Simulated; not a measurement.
```yaml
crystal:
  periodic: [false, false, false]
  atoms:
    - {symbol: C, position_ang: [-0.577299, -0.615572, 2.158375]}
    - {symbol: Al, position_ang: [0.750689, -0.341202, 0.737911]}
    - {symbol: C, position_ang: [0.905062, -1.624920, -0.742180]}
    - {symbol: F, position_ang: [2.213656, 0.344001, 1.225774]}
    - {symbol: N, position_ang: [0.073382, 1.409589, -0.146890]}
    - {symbol: Si, position_ang: [-0.858953, 1.233793, -1.656200]}
    - {symbol: H, position_ang: [-0.614931, 0.215735, 2.871217]}
    - {symbol: H, position_ang: [-0.354157, -1.513915, 2.743559]}
    - {symbol: H, position_ang: [-1.589094, -0.752724, 1.759062]}
    - {symbol: H, position_ang: [1.311600, -2.569247, -0.362611]}
    - {symbol: H, position_ang: [1.583646, -1.293226, -1.534583]}
    - {symbol: H, position_ang: [-0.053885, -1.874369, -1.209954]}
    - {symbol: H, position_ang: [-0.449456, 1.885098, 0.583893]}
    - {symbol: H, position_ang: [0.939282, 1.930533, -0.268479]}
    - {symbol: H, position_ang: [-1.446398, 2.542351, -2.039602]}
    - {symbol: H, position_ang: [0.082442, 0.767067, -2.693388]}
    - {symbol: H, position_ang: [-1.934687, 0.256706, -1.385805]}
basis:
  gaussian: {orbitals: aug-cc-pVDZ, fitting: {mean_field: cc-pVTZ-jkfit}, point_charges: [{charge: 0.50, position_ang: [5.735, -0.693, 0.737]}]}
hamiltonian: {xc: {name: wB97X-V}}
```

```sh
$ dft run in.yaml --threads 4 --pin off --events-out ev --progress --plain --max-ram 11315MiB
```

Shortened log:

```
Functional definition: wB97X-V
888 factors; integrals over basis functions are off by at most 2.2e-1 eV
888 factors; integrals over basis functions are off by at most 6.9e-3 eV
mean field evaluation 1: about -20924.3103 eV, gradient 7.3e1 eV
mean field evaluation 2: about -20928.1504 eV, gradient 6.1e1 eV
mean field evaluation 4: about -20935.3215 eV, gradient 2.6e0 eV
mean field evaluation 8: about -20935.3463 eV, gradient 1.8e-1 eV
mean field evaluation 16: about -20935.3464 eV, gradient 4.1e-5 eV
mean field -20935.34644369 eV, -769.3597913183 hartree, gradient 4.1e-5 eV, S^2 0.000000; 0 other end points of the search recorded, 0 dependent functions left out
reference -20935.34643893 eV, -769.3597911431 hartree; 33, 33 occupied and 212, 212 virtual orbitals, 888 factors
Total energy: -20935.34643893 eV, -769.3597911431 hartree
```

Hardware: 4 threads of an AMD EPYC 9R45 on a shared host. Wall time 4.7 s, peak host memory 1.1 GiB.
